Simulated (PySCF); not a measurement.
Ligands exchanged one at a time, In OCH3-C2H5. Gas-phase values, no solvent. One relaxed conformer stands for each flexible species; it need not be the lowest. Strings in code marks are SMILES.

These are TPSSh-D3(BJ)/def2-TZVP // CAM-B3LYP-D3(BJ)/def2-SVP run with PySCF 2.14.0 values and carry that method's errors. All candidates: neutral, multiplicity 1. Delta-SCF ions had no search for a lower state. Excitations are Tamm–Dancoff values on a coarser integration grid. The basis has no diffuse functions, so Rydberg states are missing or too high.

| Item | Value |
|---|---|
| vertical ionisation energy (Delta-SCF) | 7.93 eV |
| HOMO | -5.82 eV |
| S1 excitation (TDA) | 4.14 eV |

Question: Identify which member has these values.
(A) `C[CH2][In]([CH2]C)[CH2]C`
(B) `C[O][In]([O]C)[O]C`
(C) `C[CH2][In]([CH2]C)[O]C`

Answer: A, `C[CH2][In]([CH2]C)[CH2]C`. The others give `C[CH2][In]([CH2]C)[O]C`: 8.18 eV, -6.01 eV, 4.40 eV; `C[O][In]([O]C)[O]C`: 8.96 eV, -6.77 eV, 3.94 eV
